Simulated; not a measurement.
Reactions of trimethylsilane.

Isolated molecules relaxed with PBE0-D4/def2-TZVP; ΔE leaves out vibrations. CCSD(T)/CBS is the MP2 limit (def2-TZVPP, def2-QZVPP) plus CCSD(T) − MP2 in def2-TZVPP, frozen cores. This one scheme is used for every species. DFT in def2-TZVPP. B3LYP here is the variant with VWN-RPA as its local correlation; programs differ in this. def2 core potentials past Kr. For Cd, Ga, Se outer-core shells are correlated without core-valence functions, which leaves a few kJ/mol of doubt a bond. Scalar relativity is left out up to krypton. One conformer a species, not always the lowest.

```
                                                                   reaction  ωB97X-V (kJ/mol)  PBE0-D4 (kJ/mol)  B3LYP-D4 (kJ/mol)  r2SCAN-D4 (kJ/mol)  CCSD(T)/CBS(def2) (kJ/mol)
               `C[SiH](C)C` + `C[Se][SiH2]O` → `CO[SiH2][Se]C` + `C[SiH2]C`                87                92                 85                  93                          94
                    `C[SiH](C)C` + `S[SiH2]Cl` → `C[SiH](C)S[SiH2]Cl` + CH₄               -81               -86                -86                 -85                         -84
                `C[SiH](C)C` + `[SH][Cd][Cl]` → `C[S][Cd][Cl]` + `C[SiH2]C`                67                67                 64                  68                          69
               `C[SiH](C)C` + `CB(S)O[SiH3]` → `CCB(S)O[SiH3]` + `C[SiH2]C`                49                52                 51                  54                          51
                      `C[SiH](C)C` + `[SiH3]Cl` → `C[SiH](C)[SiH2]Cl` + CH₄                -8               -17                -12                 -12                          -6
`C[SiH](C)C` + `[NH2][Ga]([NH2])[OH]` → `C[O][Ga]([NH2])[NH2]` + `C[SiH2]C`                98               102                 96                 103                         106
```

Largest T1 diagnostic: 0.013, for `[SH][Cd][Cl]`.

Wall times of runs on species here (4 to 15 atoms): PBE0-D4/def2-TZVPP single point (15 runs), 0.25 to 12 s each on 2 to 4 threads, plus one NVIDIA H100 GPU for 4 of the runs; PBE0-D4/def2-TZVP vibrational analysis (10 runs), 1.7 s to 8.5 min each on 2 to 4 threads. They ran on various AMD EPYC, Arm Neoverse and Intel Xeon processors (where recorded). Some hosts and some GPUs were shared, so the times are rough. The program was a development build.
